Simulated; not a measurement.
Consider the substitution at a C–N bond: `CN[SiH](O)O` + `[OH][Ge][SH]` → `C[O][Ge][SH]` + `N[SiH](O)O`.

Program: an electronic-structure code. Geometries: PBE0-D4/def2-TZVP. ΔE: electronic, gas phase. CCSD(T)/CBS adds triple-zeta CCSD(T) − MP2 to the extrapolated MP2 energy (def2 sets, frozen cores). This one scheme is used for every species. Functionals use def2-TZVPP. B3LYP here is the variant with VWN-RPA as its local correlation; programs differ in this. For Ge outer-core shells are correlated without core-valence functions, which leaves a few kJ/mol of doubt a bond. Scalar relativity is left out up to krypton. Each species was taken in one conformer, which may not be the lowest.

Task: Is it downhill or uphill in electronic energy at CCSD(T)/CBS, and by how much? (Estimate.)

Result: The calculation gave: Uphill: ΔE = +5.0 kcal/mol.

Task: What do these levels give: PBE-D4, PBE0-D4, B3LYP-D4, ωB97X-V, B2PLYP, PBE, MP2/def2-TZVPP, SCS-MP2/def2-TZVPP, CCSD(T)/def2-TZVPP, MP2/def2-QZVPP, HF/CBS(def2), MP2/CBS(def2)? (Best estimate.)

Result: The calculation gave: PBE-D4 4.3, PBE0-D4 5.2, B3LYP-D4 4.0, ωB97X-V 5.0, B2PLYP 4.4, PBE 4.4, MP2/def2-TZVPP 5.1, SCS-MP2/def2-TZVPP 4.9, CCSD(T)/def2-TZVPP 4.6, MP2/def2-QZVPP 5.3, HF/CBS(def2) 5.4, MP2/CBS(def2) 5.4 kcal/mol.

Largest T1 diagnostic among the species: 0.015.

From PBE to PBE0 (25 % exact exchange), in def2-TZVPP and without D4, ΔE moves by +0.9 kcal/mol.

Wall times of runs on species here (5 to 12 atoms): PBE-D4/def2-TZVPP single point (4 runs), 1.8 to 2.6 s each; wB97X-V/def2-TZVPP single point (4 runs), 5.5 to 8 s each; MP2/def2-QZVPP single point (3 runs), 10 to 25 s each; PBE0-D4/def2-TZVP vibrational analysis (3 runs), 52 s to 1.7 min each. They ran on 2 to 4 threads of AMD EPYC 7R13 or Arm Neoverse V1 (where recorded). Some hosts were shared, and the program was a development build.
